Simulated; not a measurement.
Geometry (Å), basis STO-3G:
```xyz
2

Al     0.00000     0.00000    -0.12228
H      0.00000     0.00000     1.58963
```

Output of a run of the program:

```
WARN dft: RAYON_NUM_THREADS=1 ignored (pool sized by the plan → 1); use --threads N
Functional definition: PBE0
integrals: 0.00 GiB planned
102 factors; integrals over basis functions are off by at most 1.2e-5 eV
mean field: 0.05 GiB planned
mean field evaluation 1: about -6518.2570 eV, gradient 5.1e0 eV
mean field evaluation 2: about -6518.4313 eV, gradient 2.6e0 eV
mean field evaluation 4: about -6518.4931 eV, gradient 1.3e-1 eV
mean field evaluation 8: about -6518.4897 eV, gradient 7.4e-4 eV
mean field -6518.48970021 eV, -239.5500780915 hartree, gradient 3.6e-5 eV, S^2 0.750860; 0 other end points of the search recorded, 0 dependent functions left out
reference -6518.48971101 eV, -239.5500784887 hartree; 8, 7 occupied and 2, 3 virtual orbitals, 102 factors
Total energy: -6518.48971101 eV, -239.5500784887 hartree
```

Task: Write an input that produces this run.

Result: Several could match; the one computed here: 
Input:
```yaml
crystal:
  periodic: [false, false, false]
  atoms:
    - {symbol: Al, position_ang: [-0.00000000, -0.00000000, -0.12227900]}
    - {symbol: H, position_ang: [0.00000000, 0.00000000, 1.58962694]}
basis:
  gaussian:
    orbitals: STO-3G
hamiltonian:
  xc: {name: PBE0}
total_charge: -1
magnetization: {spin_polarized: true, initial_magnetization: 1}
```
